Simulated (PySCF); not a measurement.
CH3Cl3Sn, charge -2, singlet, geometry from GFN2-xTB of the parent state (such geometries of metal compounds can be far from the true shape) (a state made from the parent by changing its charge) (all electrons, no relativity) (in this run its highest filled SCF level lies above zero, so its values depend strongly on the basis, on diffuse functions most of all); B3LYP/STO-3G run with PySCF.

Input for PySCF:
```python
from pyscf import gto, scf, dft

mol = gto.M(
    atom='''
C    -2.80617644   -0.40162275    0.12082347
Sn   -0.24461394   -0.03500939    0.01053216
Cl    0.89982516   -1.44031537   -1.75298602
Cl    0.41061725    2.34994459   -0.51604998
Cl    0.94662883   -0.58659495    2.17185494
H    -2.94846383   -1.38425721    0.54586184
H    -3.19286124    0.38524350    0.75152957
H    -3.16113030   -0.33236290   -0.89686246
''',
    basis='sto-3g',
    charge=-2,
    verbose=4,
)

mf = dft.RKS(mol)
mf.xc = 'b3lyp'
mf.kernel()
```

Output, abridged:

```
PySCF version 2.14.0

[INPUT] verbose = 4
[INPUT] num. atoms = 8
[INPUT] num. electrons = 112
[INPUT] charge = -2
[INPUT] spin (= nelec alpha-beta = 2S) = 0
[INPUT] symmetry False subgroup None
[INPUT] Mole.unit = angstrom
[INPUT] Symbol           X                Y                Z      unit          X                Y                Z       unit  Magmom
[INPUT]  1 C     -2.806176440000  -0.401622750000   0.120823470000 AA   -5.302904928807  -0.758957002895   0.228323267720 Bohr   0.0
[INPUT]  2 Sn    -0.244613940000  -0.035009390000   0.010532160000 AA   -0.462253352851  -0.066158158888   0.019902897900 Bohr   0.0
[INPUT]  3 Cl     0.899825160000  -1.440315370000  -1.752986020000 AA    1.700423112393  -2.721801582302  -3.312663477991 Bohr   0.0
[INPUT]  4 Cl     0.410617250000   2.349944590000  -0.516049980000 AA    0.775954144522   4.440751683003  -0.975193128787 Bohr   0.0
[INPUT]  5 Cl     0.946628830000  -0.586594950000   2.171854940000 AA    1.788869230317  -1.108503801553   4.104211018884 Bohr   0.0
[INPUT]  6 H     -2.948463830000  -1.384257210000   0.545861840000 AA   -5.571789126886  -2.615867012855   1.031529379451 Bohr   0.0
[INPUT]  7 H     -3.192861240000   0.385243500000   0.751529570000 AA   -6.033633297339   0.728004706269   1.420185061812 Bohr   0.0
[INPUT]  8 H     -3.161130300000  -0.332362900000  -0.896862460000 AA   -5.973670511064  -0.628074854966  -1.694824420804 Bohr   0.0

nuclear repulsion = 800.088123917263
number of shells = 32
number of NR pGTOs = 186
number of NR cGTOs = 62
basis = sto-3g
ecp = {}

******** <class 'pyscf.dft.rks.RKS'> ********
method = RKS
initial guess = minao
damping factor = 0
level_shift factor = 0
DIIS = <class 'pyscf.scf.diis.CDIIS'>
diis_start_cycle = 1
diis_space = 8
diis_damp = 0
SCF conv_tol = 1e-09
SCF conv_tol_grad = None
SCF max_cycles = 50
direct_scf = True
direct_scf_tol = 1e-13
XC library pyscf.dft.libxc version 7.1.2
    S. Lehtola, C. Steigemann, M. J. T. Oliveira, and M. A. L. Marques,  SoftwareX 7, 1–5 (2018)
XC functionals = b3lyp
    P. J. Stephens, F. J. Devlin, C. F. Chabalowski, and M. J. Frisch,  J. Phys. Chem. 98, 11623 (1994)
radial grids:
    Treutler-Ahlrichs [JCP 102, 346 (1995); DOI:10.1063/1.469408] (M4) radial grids

becke partition: Becke, JCP 88, 2547 (1988); DOI:10.1063/1.454033
pruning grids: <function nwchem_prune>
grids dens level: 3
symmetrized grids: False
atomic radii adjust function: <function treutler_atomic_radii_adjust>
small_rho_cutoff = 0
Set gradient conv threshold to 3.16228e-05
Initial guess from minao.
tot grids = 122144
init E= -7352.83309939047
  HOMO = -0.425548560610936  LUMO = -0.353895281948351  gap/eV = 1.94979
cycle= 1 E= -7369.97713080068  delta_E= -17.1  |g|= 0.449  |ddm|= 3.85
  HOMO = 0.415786669630322  LUMO = 0.589136098338708  gap/eV = 4.71708
cycle= 2 E= -7370.03988211432  delta_E= -0.0628  |g|= 0.304  |ddm|=  2.6
  HOMO = 0.409340374453553  LUMO = 0.522246981931195  gap/eV = 3.07235
cycle= 3 E= -7370.06101205363  delta_E= -0.0211  |g|= 0.342  |ddm|= 2.17
  HOMO = 0.385688420614327  LUMO = 0.511672575804265  gap/eV = 3.42820
cycle= 4 E= -7370.11095926572  delta_E= -0.0499  |g|= 0.0418  |ddm|= 0.749
  HOMO = 0.385888856703454  LUMO = 0.515826332721211  gap/eV = 3.53578
cycle= 5 E= -7370.11195732516  delta_E= -0.000998  |g|= 0.00724  |ddm|= 0.125
  HOMO = 0.385378723287321  LUMO = 0.515642062442142  gap/eV = 3.54465
cycle= 6 E= -7370.11198437926  delta_E= -2.71e-05  |g|= 0.000669  |ddm|= 0.0235
  HOMO = 0.385402144629073  LUMO = 0.515773902178052  gap/eV = 3.54760
cycle= 7 E= -7370.11198460582  delta_E= -2.27e-07  |g|= 0.000203  |ddm|= 0.00186
  HOMO = 0.385396468072038  LUMO = 0.515777435471192  gap/eV = 3.54785
cycle= 8 E= -7370.1119846305  delta_E= -2.47e-08  |g|= 2.56e-06  |ddm|= 0.000772
  HOMO = 0.385396742911169  LUMO = 0.515777310453156  gap/eV = 3.54784
cycle= 9 E= -7370.11198463051  delta_E= -1.09e-11  |g|= 3.75e-07  |ddm|= 5.31e-06
  HOMO = 0.385396761842467  LUMO = 0.515777300601893  gap/eV = 3.54784
Extra cycle  E= -7370.1119846305  delta_E= 1.27e-11  |g|= 7.42e-07  |ddm|= 4.29e-06
converged SCF energy = -7370.1119846305
```
